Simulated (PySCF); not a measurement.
## [Sm(CO3)]+ at several levels of theory

Computed with PySCF 2.14.0 (density fitting, no spin-orbit coupling) at the geometry relaxed with PBE0:

```xyz
5
[Sm(CO3)]+ (singlet in the valence; each metal's 4f electrons, 5 of them, lie in its core potential, out of spins and levels)
Sm    0.0000    0.0000   -0.4563
O     1.0988    0.0000    1.2757
O    -1.0988    0.0000    1.2757
C     0.0000    0.0000    2.1078
O     0.0000    0.0000    3.2814
```

```json
{"level": "PBE0", "basis": "Sm lcecp-1-SVP with ECP51, O def2-SVP, C def2-SVP", "state": "singlet", "HOMO (eV)": "-12.46", "gap (eV)": "4.48", "charge on Sm1 (e)": "1.50", "population of f-type functions on Sm1 (polarisation alone where 4f lies in the core)": "0.09", "dipole about the centre of mass (D)": "10.87", "largest force component (eV/Å)": "0.01"}
{"level": "B3LYP", "basis": "the same", "state": "singlet", "HOMO (eV)": "-12.16", "gap (eV)": "3.81", "charge on Sm1 (e)": "1.46", "population of f-type functions on Sm1 (polarisation alone where 4f lies in the core)": "0.08", "dipole about the centre of mass (D)": "10.66", "largest force component (eV/Å)": "0.55"}
{"level": "TPSSh", "basis": "the same", "state": "singlet", "HOMO (eV)": "-11.55", "gap (eV)": "3.35", "charge on Sm1 (e)": "1.48", "population of f-type functions on Sm1 (polarisation alone where 4f lies in the core)": "0.08", "dipole about the centre of mass (D)": "10.55", "largest force component (eV/Å)": "0.72"}
```

In the lcecp rows the 4f levels are missing from HOMO and gap, and the state counts the valence alone.

Charges are Mulliken's, which hang on the basis. The relaxation used the grid (50, 194), these runs (75, 302) or, all-electron (x2c bases, spin-free X2C Hamiltonian), (99, 590).

Question: What does PBE0 with Sm lcecp-1-TZVP with ECP51, O def2-TZVP, C def2-TZVP give here?

Answer: state singlet, HOMO (eV) -12.41, gap (eV) 4.51, charge on Sm1 (e) 1.72, population of f-type functions on Sm1 (polarisation alone where 4f lies in the core) 0.08, dipole about the centre of mass (D) 11.06, largest force component (eV/Å) 0.45. Time: 11 s on 2 threads of Arm Neoverse V1 (shared host), from free ions and atoms.

An lcecp potential fixes the number of 4f electrons, so in runs with it no electron can move into or out of that shell.
